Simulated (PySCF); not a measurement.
Do core-level shifts follow atomic charges?

Compound: C3H4F2O2.
SMILES with atom numbers: `[CH3:1][O:2][C@@H:3]1[O:4][C:5]1([F:6])[F:7]`

Cartesian coordinates in Å at the GFN2-xTB level; atoms count from 1:
```xyz
11
C3H4F2O2 angstrom
C      1.802    0.013    0.080
O      0.536   -0.123    0.719
C     -0.485   -0.360   -0.133
O     -1.033    0.757   -0.860
C     -1.790    0.241    0.124
F     -2.037    0.981    1.200
F     -2.920   -0.386   -0.222
H      1.796    0.864   -0.604
H      2.517    0.181    0.880
H      2.056   -0.899   -0.469
H     -0.436   -1.266   -0.740
```

Binding energies: delta-SCF UKS SCAN, pcX-2 on the ionised atom, pcseg-1 elsewhere, spin-free X2C (PySCF). Charges: PBE0/pcSseg-1 ground-state density, for the ionised atom.

| atom | environment | C 1s (eV) | Mulliken (e) | IAO (e) | Hirshfeld (e) | ESP (e) |
| --- | --- | --- | --- | --- | --- | --- |
| C1 | methoxy carbon | 292.91 | -0.046 | -0.212 | -0.030 | -0.095 |
| C3 | sp3 carbon bearing two oxygens | 294.50 | +0.206 | +0.198 | +0.076 | -0.112 |
| C5 | CF2 carbon | 297.34 | +0.713 | +0.719 | +0.216 | +0.582 |

Task: Give the correlation coefficient and slope of binding energy on charge for each scheme.

Result: Mulliken: r = 1.00, slope 5.8 eV per e; Hirshfeld: r = 1.00, slope 18.2 eV per e; IAO: r = 1.00, slope 4.8 eV per e; ESP: r = 0.93, slope 5.2 eV per e. On 3 points no scheme stands out.

Task: The point-charge model writes a binding energy as kq + V + constant, with V the potential of the other atoms' charges at the site. What does it give with the ESP charges?

Result: V = Σ 14.40 eV Å × q/r over all other atoms: +2.07 eV at C1, +1.91 eV at C3, -7.54 eV at C5. Fitting binding energy − V to q gives k = 19.1 eV per e and leaves an rms residual of 0.85 eV, against 0.69 eV for the fit on q alone. The model has no term for differences in relaxation between sites.

One conformer (not necessarily the lowest) at the GFN2-xTB geometry, without solvent, vibrations or thermal averaging.

Run times: of two timed runs behind this (inputs of 11 atoms), the shorter took 17 s of wall time and the longer 52 s, on one thread of Arm Neoverse V1 (where recorded). Of these: PBE0/pcSseg-1 NMR shielding, 17 s. Some hosts were shared, so the times are rough.
